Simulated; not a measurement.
Calculated with an electronic-structure code (gas phase, PBE0-D4/def2-TZVP geometries, no zero-point term in ΔE). CCSD(T)/CBS adds triple-zeta CCSD(T) − MP2 to the extrapolated MP2 energy (def2 sets, frozen cores). Functionals use def2-TZVPP. One conformer a species, not always the lowest.

Consider the cleavage of the Si–Si bond: `NC1=C[SiH]1[SiH3]` + `CNCS` → `CNCS[SiH3]` + `NC1=C[SiH2]1`.

```csv
level,ΔE (kJ/mol)
PBE0,-56.2
SCS-MP2/def2-QZVPP,-68.5
```

(1) What does CCSD(T)/CBS give? (Estimate.)

Largest T1 diagnostic among the species: 0.014.

## Answers

(1) The program gave: -62.6 kJ/mol. The listed levels differ from it by 6.4, -5.9 kJ/mol.

The D4 term adds −3.2 kJ/mol with B3LYP and −1.5 kJ/mol with PBE0; it sums over pairs of atoms, weighted by their polarisabilities, and B3LYP, whose exchange is more repulsive, gets the larger term.

B3LYP here is the variant with VWN-RPA as its local correlation; programs differ in this.

CCSD(T)/CBS has its own doubt, a few kJ/mol and more with outer-core shells, so smaller differences from it don't rank the levels.

Wall times of runs on species here (9 to 14 atoms): PBE0-D4/def2-TZVPP single point (4 runs), 3 to 3.5 s each; CCSD(T)/def2-TZVPP single point (4 runs), 62 s to 7.1 min each. They ran on 2 to 4 threads of various AMD EPYC, Arm Neoverse and Intel Xeon processors. The hosts were shared, so the times are rough. The program was a development build.
